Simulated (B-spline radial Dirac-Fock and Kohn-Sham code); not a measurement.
## Satellites and hypersatellites of the K lines of Sg⁹²⁺

System: seaborgium as Sg⁹²⁺ in the configuration 1s2 2s2 2p6 3s2 3p2 (predicted ground configuration).

Model: Dirac-Fock (average of configuration) total-energy differences with a finite nucleus, the Breit interaction including its frequency dependence, and self-energy and vacuum-polarisation corrections. Program: a radial finite-basis atomic code. Each two-hole energy is an average over J within one jj subconfiguration, not an observable level; in light atoms, where LS coupling holds, the j-resolved values are not observed lines, and for a K spectator the Kα1 hypersatellite is nearly forbidden. Correlation energy is missing from these numbers.

Lines without a spectator: Kα2 (K-L2) 133345.3 eV, Kα1 (K-L3) 141397.3 eV. Shifts in eV with one spectator hole (a dash: not computed, or left out as unreliable):

| spectator hole | Kα2 | Kα1 |
| --- | --- | --- |
| K (1s) | +1852.5 | +2192.9 |
| L2 (2p1/2) | +297.8 | +469.3 |
| L3 (2p3/2) | +128.9 | +180.2 |
